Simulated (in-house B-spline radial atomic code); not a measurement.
# The lawrencium ion Lr⁸⁰⁺: [Ar] 3d5

Level of theory: Dirac-Kohn-Sham AM05, spherical fractional occupations, Fermi nucleus of rms radius 5.94651 fm; calculated with an all-electron radial atomic-structure program (B-spline basis).

Effective charges: Z_r = [3n² - l(l+1)]/(2<r>) from the radius, Z_e = n√(-2ε) from the energy, and Slater's rules. Values are occupation-weighted means over j. An effective charge above Z reflects the relativistic contraction of the inner shells.

```json
{"shell": "1s", "electrons": "2", "ε (eV)": "-159920", "<r> (bohr)": "0.01144", "Z_r": "131.14", "Z_e": "108.42", "Slater": "102.70"}
{"shell": "2s", "electrons": "2", "ε (eV)": "-36514", "<r> (bohr)": "0.04685", "Z_r": "128.06", "Z_e": "103.61", "Slater": "98.85"}
{"shell": "2p", "electrons": "6", "ε (eV)": "-31082", "<r> (bohr)": "0.04494", "Z_r": "111.26", "Z_e": "95.59", "Slater": "98.85"}
{"shell": "3s", "electrons": "2", "ε (eV)": "-13813", "<r> (bohr)": "0.1191", "Z_r": "113.36", "Z_e": "95.59", "Slater": "91.75"}
{"shell": "3p", "electrons": "6", "ε (eV)": "-12271", "<r> (bohr)": "0.1229", "Z_r": "101.75", "Z_e": "90.09", "Slater": "91.75"}
{"shell": "3d", "electrons": "5", "ε (eV)": "-10975", "<r> (bohr)": "0.1129", "Z_r": "93.02", "Z_e": "85.20", "Slater": "83.60"}
```

The least bound orbital is 3d5/2 at -10830 eV, while the most diffuse is 3p3/2 (<r> = 0.1291 bohr against 0.115 bohr): energy order and size order differ.

Spin-orbit splittings of the orbital energies (j = l + 1/2 above j = l - 1/2 when positive): 2p 6891 eV, 3p 1786 eV, 3d 350.6 eV.

For the 1s electron the small component carries 16.7 % of the norm, the zero-frequency Breit interaction raises the level by 754.7 eV, self-energy by 565 eV, and vacuum polarisation lowers it by 169.1 eV.

The calculation behind this took 0.42 s of wall time on one thread (processor not recorded).
